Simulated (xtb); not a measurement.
disilylmethane (CH₈Si₂), singlet, at a GFN2-xTB geometry, atoms displaced at random by about 0.06 Å a coordinate; GFN2-xTB in xtb.

This input is right and runs as meant.

Here is a job for xtb.
```
$ xtb mol.xyz --gfn 2 --chrg 0 --uhf 0 --ohess --json

# file mol.xyz
11

Si     1.49708757     0.66333063    -0.02103836
C      0.22859855    -0.81481043    -0.22440401
Si    -1.58695209    -0.45564618     0.15274879
H      2.75825122     0.16736003    -0.23856912
H      1.19932615     1.74060776    -1.03054450
H      1.27480552     1.37276672     1.33862813
H      0.42290346    -1.45498529     0.53539752
H      0.38461519    -1.24167555    -1.06882694
H     -2.02138357     0.57003462    -0.89783229
H     -1.75742966     0.31637598     1.47679860
H     -2.25959490    -1.62054640     0.03707947
```

It converges to -9.66526 Eh.

Edit:
```diff
-$ xtb mol.xyz --gfn 2 --chrg 0 --uhf 0 --ohess --json
+$ xtb mol.xyz --gfn 3 --chrg 0 --uhf 0 --ohess --json
```

Problem. What does the program do after this edit?

Solution. --gfn 3 names no method. The program accepts it and gives the same energy as the correct input, -9.66526 Eh, so here the slip does no harm.

Edit:
```diff
-$ xtb mol.xyz --gfn 2 --chrg 0 --uhf 0 --ohess --json
+$ xtb mol.xyz --gfn 2 --chrg 0 --uhf 0 --ohess --iterations 3 --json
```

Problem. What does the program do after this edit?

Solution. --iterations 3 is too few SCF cycles. The run doesn't converge: `-1- scf: Self consistent charge iterator did not converge`.

Edit:
```diff
-$ xtb mol.xyz --gfn 2 --chrg 0 --uhf 0 --ohess --json
+$ xtb mol.xyz --gfn 2 --chrg 0 --uhf 0 --ohess --solvent --json
```

Problem. What does the program do after this edit?

Solution. An option is misspelt. The program ignores the option; the run is otherwise unchanged.
